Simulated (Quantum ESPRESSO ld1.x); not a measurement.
Species: Fr64+. Configuration: [Ar] 3d5. Method: non-relativistic Kohn-Sham, LDA (Slater exchange, VWN5 correlation), spin-unpolarised, spherical densities, point nucleus; relativity is left out, which matters for an element this heavy; computed with ld1.x of Quantum ESPRESSO 7.5.

Unscreened Slater integrals over Kohn-Sham orbitals (eV). Empty in this configuration: 4p, 4s.

integral    value
F0(4p,4p)  76.820
F2(4p,4p)  39.671
F0(4p,4s)  75.873
G1(4p,4s)  50.203
F0(4p,3d)  97.149
F2(4p,3d)  28.866
G1(4p,3d)  9.2444
G3(4p,3d)  9.4552
F0(4p,3p)  94.486
F2(4p,3p)  31.600
G0(4p,3p)  8.4639
G2(4p,3p)  10.254
F0(4p,3s)  93.099
G1(4p,3s)  8.3366
F0(4s,4s)  75.041
F0(4s,3d)  94.806
G2(4s,3d)  8.6202
F0(4s,3p)  92.334
G1(4s,3p)  9.8128
F0(4s,3s)  91.191
G0(4s,3s)  7.3902
F0(3d,3d)  173.97
F2(3d,3d)  90.460
F4(3d,3d)  58.646
F0(3d,3p)  158.07
F2(3d,3p)  75.316
G1(3d,3p)  76.737
G3(3d,3p)  52.325
F0(3d,3s)  152.30
G2(3d,3s)  53.849
F0(3p,3p)  148.85
F2(3p,3p)  75.000
F0(3p,3s)  144.10
G1(3p,3s)  91.495
F0(3s,3s)  140.28

Derived for the open shells (J is the average intra-shell exchange parameter used in DFT+U). 3d: Racah B = F2/49 - 5 F4/441 = 1.181 eV, C = 35 F4/441 = 4.654 eV, C/B = 3.94, F4/F2 = 0.648, J = (F2 + F4)/14 = 10.65 eV.

The run behind this took 0.73 s of wall time on one thread (processor not recorded).
